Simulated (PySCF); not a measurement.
## [Nd(MeCN)]2+ at several levels of theory

Computed with PySCF 2.14.0 (density fitting, no spin-orbit coupling) at the geometry relaxed with PBE0:

```xyz
7
[Nd(MeCN)]2+ (singlet in the valence; each metal's 4f electrons, 4 of them, lie in its core potential, out of spins and levels)
Nd    0.0000    0.0000   -0.6921
N     0.0000    0.0000    1.8037
C     0.0000    0.0000    2.9670
C    -0.0001    0.0000    4.4023
H    -1.0388    0.0000    4.7725
H     0.5193   -0.8996    4.7726
H     0.5193    0.8996    4.7726
```

| level | basis | state | HOMO (eV) | gap (eV) | charge on Nd1 (e) | population of f-type functions on Nd1 (polarisation alone where 4f lies in the core) | dipole about the centre of mass (D) | largest force component (eV/Å) |
| --- | --- | --- | --- | --- | --- | --- | --- | --- |
| PBE0 | Nd lcecp-0-SVP with ECP50, N def2-SVP, C def2-SVP, H def2-SVP | singlet | – | – | 1.73 | 0.01 | 1.48 | 0.00 |
| PBE | the same | singlet | – | – | 1.68 | 0.01 | 1.79 | 1.64 |
| PBE0 | Nd lcecp-0-TZVP with ECP50, N def2-TZVP, C def2-TZVP, H def2-TZVP | singlet | – | – | 1.81 | 0.01 | 1.61 | 0.93 |

In the lcecp rows the 4f levels are missing from HOMO and gap, and the state counts the valence alone.

Charges are Mulliken's, which hang on the basis. The relaxation used the grid (50, 194), these runs (75, 302) or, all-electron (x2c bases, spin-free X2C Hamiltonian), (99, 590).

Task: What does CAM-B3LYP with Nd lcecp-0-SVP with ECP50, N def2-SVP, C def2-SVP, H def2-SVP give here?

Result: state singlet, charge on Nd1 (e) 1.73, population of f-type functions on Nd1 (polarisation alone where 4f lies in the core) 0.01, dipole about the centre of mass (D) 1.32, largest force component (eV/Å) 0.74. Time: 3 s on 2 threads of AMD EPYC 9B45 (Zen 5) (shared host), from an already converged density.

An lcecp potential fixes the number of 4f electrons, so in runs with it no electron can move into or out of that shell; real Nd(II) is rare or takes another configuration.
